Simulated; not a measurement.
Reaction (ligand exchange at the Si–S bond): `C[SiH](C)[S][AlH2]` + `S[SiH2]Cl` → `C[SiH](C)S[SiH2]Cl` + `[AlH2][SH]`

Calculated with an electronic-structure code (gas phase, PBE0-D4/def2-TZVP geometries, no zero-point term in ΔE). CCSD(T)/CBS is the MP2 limit (def2-TZVPP, def2-QZVPP) plus CCSD(T) − MP2 in def2-TZVPP, frozen cores. This one scheme is used for every species. Functionals use def2-TZVPP. B3LYP here is the variant with VWN-RPA as its local correlation; programs differ in this. Each species was taken in one conformer, which may not be the lowest. Close contacts that the SMILES don't draw, and that count in the energies: H···Al 1.93 Å in `C[SiH](C)[S][AlH2]`.

Q: Is it downhill or uphill in electronic energy at CCSD(T)/CBS, and by how much? (Best estimate.)

A: The calculation gave: Nearly level: ΔE = -0.7 kJ/mol.

Q: What do these levels give: r2SCAN-D4, PBE0-D4, B2PLYP, r2SCAN, PBE0, B3LYP, HF/def2-TZVPP, MP2/def2-TZVPP, CCSD/def2-TZVPP, CCSD(T)/def2-TZVPP, MP2/def2-QZVPP, HF/CBS(def2)? (Estimate.)

A: the program gave: r2SCAN-D4 6.3, PBE0-D4 4.9, B2PLYP -1.9, r2SCAN 7.8, PBE0 8.8, B3LYP -1.4, HF/def2-TZVPP -9.6, MP2/def2-TZVPP -1.2, CCSD/def2-TZVPP -2.6, CCSD(T)/def2-TZVPP -1.4, MP2/def2-QZVPP -0.6, HF/CBS(def2) -8.7 kJ/mol.

Largest T1 diagnostic among the species: 0.011.

The D4 term adds −6.4 kJ/mol with B3LYP and −4.0 kJ/mol with PBE0; it sums over pairs of atoms, weighted by their polarisabilities, and B3LYP, whose exchange is more repulsive, gets the larger term. In def2-TZVPP, CCSD(T) changes the Hartree–Fock value by +8.1 kJ/mol (the triples alone add +1.1 kJ/mol) and MP2 changes it by +8.3 kJ/mol.

Wall-clock times of runs on species here (5 to 15 atoms): PBE0-D4/def2-TZVPP single point (4 runs), 1.6 to 12 s each on 2 to 4 threads, plus one NVIDIA H100 GPU for one of the runs; CCSD(T)/def2-QZVPP single point, 59 s on 2 threads. They ran on AMD EPYC 7R13 or Arm Neoverse V1 (where recorded). Some hosts and some GPUs were shared, and the program was a development build.
